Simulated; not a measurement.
The nuclear charge of neutral californium is varied continuously with 98 electrons held in [Rn] 5f10 7s2. Method: Dirac Kohn-Sham, BLYP, spin-unpolarised, spherical densities, point nucleus; open shells are shared between the two j in proportion to 2j + 1; computed with a radial shooting solver on a logarithmic mesh with Libxc functionals. By the Hellmann-Feynman theorem dE/dZ = E(electron-nucleus)/Z, the electronic potential at the nucleus.

Z,E (hartree),E(electron-nucleus)/Z (hartree),HOMO,e(HOMO) (eV),<r> HOMO (bohr)
97.75,-32888.9521,-884.439,5f7/2,-0.434,1.284
98,-33110.6048,-888.784,5f7/2,-3.006,1.239
98.25,-33333.3455,-893.144,7s1/2,-5.485,3.747
98.5,-33557.1785,-897.522,7s1/2,-7.179,3.593
98.75,-33782.1081,-901.918,7s1/2,-8.978,3.460
99,-34008.1393,-906.335,7s1/2,-10.872,3.342

The central difference of E at Z = 98 is -888.787 hartree, to compare with the third column; the second derivative is -17.4 hartree.

Time and hardware: 6 timed runs behind this took 0.18 to 0.38 s of wall time each (median 0.19 s), on one thread (processor not recorded).
